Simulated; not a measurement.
Someone proposes this structure and relaxes it. C2H8GaN (intended: SMILES C[NH][GaH][CH3]), positions of N2 and Ga3 exchanged.

```xyz
12

C     -2.1806     0.1426    -0.2127
N      0.4603    -0.0248     0.7223
Ga    -0.7946     0.3111    -0.4622
C      2.4022    -0.0086     0.1055
H     -2.6752    -0.0788    -1.1941
H     -2.4628    -0.5785     0.5612
H     -2.6560     1.1161     0.1051
H     -0.5596     0.4577    -1.4686
H      0.2926    -1.3444     1.7472
H      3.0136     0.0931     1.0363
H      2.6038    -0.9654    -0.3999
H      2.5564     0.8800    -0.5401
```
Charge 0, spin multiplicity 1.

Problem. Where does a relaxation with B3LYP (VWN5)/def2-TZVP, restricted take it?

Solution. After 19 energy evaluations the energy has fallen by 16.01 eV and it is the intended molecule with like atoms exchanged. Against the start: Newly counted as bonds: N2–C4 (2.04 → 1.45 Å), N2–H9 (1.68 → 1.01 Å). The end point (Cs): minimum.

Final geometry:
```xyz
12

C     -2.4219     0.0870    -0.0859
N      0.7831    -0.3082     0.4261
Ga    -0.5436     0.4288    -0.6023
C      2.2217    -0.2016     0.2518
H     -2.9561    -0.4069    -0.9003
H     -2.4871    -0.5423     0.8025
H     -2.9368     1.0283     0.1183
H     -0.0373     1.2794    -1.8201
H      0.5275    -0.8678     1.2267
H      2.7121     0.2685     1.1130
H      2.6961    -1.1778     0.0932
H      2.4423     0.4128    -0.6231
```

Bonds are judged by distance (1.2 times the sum of covalent radii, 1.32 for bridging hydrogen, 1.5 where pieces are held stiffly; atoms across a flat four-ring of two O, N, S or halogen bridges, and doubly bridged s-block atoms, are not joined).
